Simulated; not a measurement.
Values are calculated unless marked as measured or tabulated.
Question: Species: At V. Configuration: [Xe] 4f14 5d10 6s1 6p1 7p1 (not the ground configuration). Code: a radial shooting solver on a logarithmic mesh with Libxc functionals. Model: non-relativistic Kohn-Sham, OLYP, spin-polarised, spherical densities, point nucleus; open shells are filled with parallel spins first (spin-orbit coupling, left out, can overturn this in heavy ions); relativity is left out, which matters for an element this heavy. Some entries of the table are withheld. Estimate them.

orbital  occ.  eigenvalue (Ry)  <r> (bohr)
1s up       1        -6262.160     0.01780
1s down     1        -6262.154     0.01780
2s up       1        -1068.206     0.07474
2s down     1        -1068.203     0.07474
2p up       3        -1030.430     0.06309
2p down     3        -1030.426     0.06309
3s up       1        -261.9545      0.1874
3s down     1        -261.9509      0.1874
3p up       3        -243.8145      0.1781
3p down     3        -243.8105      0.1781
3d up       5        -209.9754      0.1549
3d down     5        -209.9718      0.1549
4s up       1        -63.30228      0.4064
4s down     1        -63.29635      0.4064
4p up       3        -55.20965      0.4079
4p down     3        -55.20330      0.4078
4d up       5        -40.22176      0.4089
4d down     5        -40.21496      0.4088
4f up       7        -19.72161      0.4087
4f down     7        -19.71429      0.4086
5s up       1        -14.41636      0.8785
5s down     1        -14.40290      0.8779
5p up       3        -11.55211      0.9307
5p down     3        -11.53606      0.9289
5d up       5              (1)       1.090
5d down     5              (2)       1.082
6s up       1         -4.15472         (3)
6s down     0         -4.03267         (4)
6p up       1         -3.36089       2.155
6p down     0         -3.27966       2.224
7p up       1         -1.60985       4.241

Answer: 
(1) 5d up eigenvalue (Ry): -6.74825
(2) 5d down eigenvalue (Ry): -6.71195
(3) 6s up <r> (bohr): 1.949
(4) 6s down <r> (bohr): 1.997

The run behind this took 0.26 s on one thread (processor not recorded).
